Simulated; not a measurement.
K+, configuration [Ar]. All-electron calculation, non-relativistic Kohn-Sham, PBEsol, spin-polarised, spherical densities, point nucleus. Program: a radial shooting solver on a logarithmic mesh with Libxc functionals.

Radial electron density D(r) = 4 pi r^2 rho(r):

```
   r/bohr * D(r) (the largest magnitude, 22.5, reaches the edge; | marks zero)
 0.002645 |*
 0.003362 |*
 0.004274 | *
 0.005434 |  *
 0.006853 |    *
 0.008711 |       *
  0.01107 |          *
  0.01408 |               *
   0.0179 |                      *
  0.02275 |                             *
  0.02892 |                                      *
  0.03677 |                                              *
  0.04637 |                                                    *
  0.05895 |                                                     *
  0.07494 |                                                  *
  0.09526 |                                           *
   0.1211 |                                      *
    0.154 |                                       *
   0.1957 |                                               *
   0.2488 |                                                      *
   0.3138 |                                                     *
   0.3989 |                                        *
   0.5071 |                       *
   0.6446 |             *
   0.8195 |             *
    1.042 |               *
    1.324 |              *
    1.684 |         *
    2.123 |   *
    2.699 |*
    3.431 *
    4.362 *
```

D(r) has 3 maxima, at r = 0.0562, 0.272, 1.11 bohr, and minima at 0.132, 0.727 bohr, inside which lie 2.17, 10.36 electrons.

Time and hardware: the run behind this took 0.14 s (wall time) on one thread of Arm Neoverse N1. The host was shared with other jobs.
